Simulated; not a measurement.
Consider the formal exchange of groups at the Si–H bond: `O[SiH](Cl)Br` + `NC(N)(N)[SiH3]` → `O[Si]([SiH3])(Cl)Br` + `NC(N)N`.

Isolated molecules relaxed with PBE0-D4/def2-TZVP; ΔE leaves out vibrations. CCSD(T)/CBS adds triple-zeta CCSD(T) − MP2 to the extrapolated MP2 energy (def2 sets, frozen cores). Functionals use def2-TZVPP. B3LYP here is the variant with VWN-RPA as its local correlation; programs differ in this. For Br outer-core shells are correlated without core-valence functions, which leaves a few kJ/mol of doubt a bond. Scalar relativity is left out up to krypton. Each species was taken in one conformer, which may not be the lowest.

| level | ΔE (kJ/mol) | difference from CCSD(T)/CBS |
| --- | --- | --- |
| r2SCAN-D4 | -35.7 | -2.0 |
| PBE0-D4 | -42.4 | -8.7 |
| B3LYP-D4 | -37.0 | -3.3 |
| ωB97M-V | -30.3 | 3.4 |
| B2PLYP | -35.0 | -1.3 |
| PBE | -42.1 | -8.4 |
| r2SCAN | -36.0 | -2.3 |
| B3LYP | -38.9 | -5.2 |
| HF/def2-TZVPP | -42.0 | -8.3 |
| CCSD/def2-TZVPP | -35.8 | -2.1 |
| CCSD(T)/def2-TZVPP | -34.0 | -0.3 |
| HF/def2-QZVPP | -40.9 | -7.2 |
| MP2/def2-QZVPP | -28.3 | 5.4 |
| SCS-MP2/def2-QZVPP | -29.6 | 4.1 |
| MP2/CBS(def2) | -28.5 | 5.2 |
| CCSD/CBS(def2) | -35.4 | -1.7 |
| CCSD(T)/CBS | -33.7 | 0 |

Largest T1 diagnostic among the species: 0.011.

In def2-TZVPP, CCSD(T) changes the Hartree–Fock value by +8.0 kJ/mol (the triples alone add +1.7 kJ/mol) and MP2 changes it by +13.2 kJ/mol.

CCSD(T)/CBS has its own doubt, a few kJ/mol and more with outer-core shells, so smaller differences from it don't rank the levels.

Wall times of runs on species here (6 to 14 atoms): PBE0-D4/def2-TZVPP single point (4 runs), 2.6 to 13 s each; B97M-V/def2-TZVPP single point (3 runs), 7.5 to 20 s each; MP2/def2-QZVPP single point (4 runs), 21 to 58 s each; CCSD(T)/def2-TZVPP single point (4 runs), 94 s to 5.3 min each. They ran on 2 to 4 threads of AMD EPYC 7B13 or Intel Xeon Platinum 8259CL (where recorded). Some hosts were shared, so the times are rough. The program was a development build.
